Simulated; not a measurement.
Md2+, configuration [Rn] 5f11 7s2 (not the ground configuration). All-electron calculation, Dirac Kohn-Sham, PBE, spin-unpolarised, spherical densities, point nucleus; open shells are shared between the two j in proportion to 2j + 1. Program: a radial shooting solver on a logarithmic mesh with Libxc functionals.

Spin-orbit splittings of the eigenvalues, e(l+1/2) - e(l-1/2), with zeta = 2 splitting/(2l+1) and mean radii in bohr:

| shell | occ. | splitting (eV) | zeta (eV) | <r> j=l-1/2 | <r> j=l+1/2 |
|---|---|---|---|---|---|
| 2p | 6 | 6170 | 4113 | 0.03875 | 0.05031 |
| 3p | 6 | 1456 | 971.0 | 0.1188 | 0.1395 |
| 3d | 10 | 276.9 | 110.8 | 0.1196 | 0.1255 |
| 4p | 6 | 397.2 | 264.8 | 0.2711 | 0.3103 |
| 4d | 10 | 69.92 | 27.97 | 0.3037 | 0.3148 |
| 4f | 14 | 19.54 | 5.584 | 0.2970 | 0.3023 |
| 5p | 6 | 103.9 | 69.30 | 0.5720 | 0.6536 |
| 5d | 10 | 15.37 | 6.147 | 0.7114 | 0.7387 |
| 5f | 11 | 2.373 | 0.6780 | 0.9942 | 1.022 |
| 6p | 6 | 17.49 | 11.66 | 1.326 | 1.573 |

The calculation behind this took 0.21 s on one thread (processor not recorded).
